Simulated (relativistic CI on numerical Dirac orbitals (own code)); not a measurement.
# Inner-shell lines of Mt⁸⁰⁺

Computed by Dirac-Coulomb-Breit CI, orbitals from a KLI potential per configuration, model QED (radiative potential, 1s self-energy scaled to tabulated hydrogen-like ionisation energies), valence Slater integrals scaled by 0.9 (own radial code, finite nucleus).

Configurations in the expansion (outside the closed core 1s2 2p6 3s2 3p6 3d10): 2s2 4s, 2s 4s 4p, 2s 4s 5p, 2s 4p2, 2s 4p 5p, 2s2 4p. Levels of other configurations are missing.

The table holds the strongest lines. The upper levels have an inner-shell vacancy. Auger decay, open to those above the ionisation limit, is not computed, and radiative decays to configurations outside the model are missing too. Absolute energies can be off by a few tenths of a per cent, and at this charge the scaling can make term splittings too narrow, so close lines can change order. LS names give the leading component, which can be well under half, for lower levels too. Brackets number the levels in order of energy.

| E (eV) | Upper | Lower | A (s⁻¹) | gA (s⁻¹) |
| --- | --- | --- | --- | --- |
| 34335.4 | 2s 4s 4p 4P°_3/2 [5] | 2s2 4s 2S_1/2 [1] | 8.47e+14 | 3.39e+15 |
| 34340.8 | 2s 4p2 4P_1/2 [7] | 2s2 4p 2P°_1/2 [2] | 1.36e+15 | 2.71e+15 |
| 34342.5 | 2s 4p2 4P_3/2 [12] | 2s2 4p 2P°_3/2 [3] | 5.76e+14 | 2.30e+15 |
| 34344.9 | 2s 4p2 2P_1/2 [13] | 2s2 4p 2P°_3/2 [3] | 9.06e+14 | 1.81e+15 |
| 34348.1 | 2s 4p2 2D_5/2 [14] | 2s2 4p 2P°_3/2 [3] | 8.99e+14 | 5.39e+15 |
| 34352.5 | 2s 4p2 2D_3/2 [15] | 2s2 4p 2P°_3/2 [3] | 3.36e+14 | 1.34e+15 |
| 34353.4 | 2s 4s 4p 2P°_1/2 [6] | 2s2 4s 2S_1/2 [1] | 5.24e+14 | 1.05e+15 |
| 35179.5 | 2s 4p2 2P_1/2 [13] | 2s2 4p 2P°_1/2 [2] | 6.55e+14 | 1.31e+15 |
| 35180.9 | 2s 4s 4p 2P°_3/2 [9] | 2s2 4s 2S_1/2 [1] | 6.40e+14 | 2.56e+15 |
| 35187.1 | 2s 4p2 2D_3/2 [15] | 2s2 4p 2P°_1/2 [2] | 6.07e+14 | 2.43e+15 |
| 35192.4 | 2s 4p2 4P_5/2 [16] | 2s2 4p 2P°_3/2 [3] | 1.68e+14 | 1.01e+15 |
| 35196.6 | 2s 4p2 2P_3/2 [17] | 2s2 4p 2P°_3/2 [3] | 9.74e+14 | 3.90e+15 |
| 35199.2 | 2s 4s 4p 2P°_1/2 [10] | 2s2 4s 2S_1/2 [1] | 5.81e+14 | 1.16e+15 |
| 35209.3 | 2s 4p2 2S_1/2 [18] | 2s2 4p 2P°_3/2 [3] | 4.91e+14 | 9.82e+14 |
| 37271.4 | 2s 4p 5p 4D_3/2 [22] | 2s2 4p 2P°_1/2 [2] | 3.93e+14 | 1.57e+15 |
| 37282.8 | 2s 4s 5p 4P°_3/2 [20] | 2s2 4s 2S_1/2 [1] | 4.02e+14 | 1.61e+15 |
| 37293.4 | 2s 4p 5p 2D_5/2 [34] | 2s2 4p 2P°_3/2 [3] | 4.02e+14 | 2.41e+15 |
| 37682.6 | 2s 4p 5p 2D_3/2 [32] | 2s2 4p 2P°_1/2 [2] | 2.72e+14 | 1.09e+15 |
| 37695.2 | 2s 4p 5p 2D_5/2 [40] | 2s2 4p 2P°_3/2 [3] | 3.17e+14 | 1.90e+15 |
| 37702.0 | 2s 4p 5p 2P_3/2 [42] | 2s2 4p 2P°_3/2 [3] | 2.26e+14 | 9.02e+14 |

Time and hardware: the calculation behind this needed 0.19 s on one thread (processor not recorded).
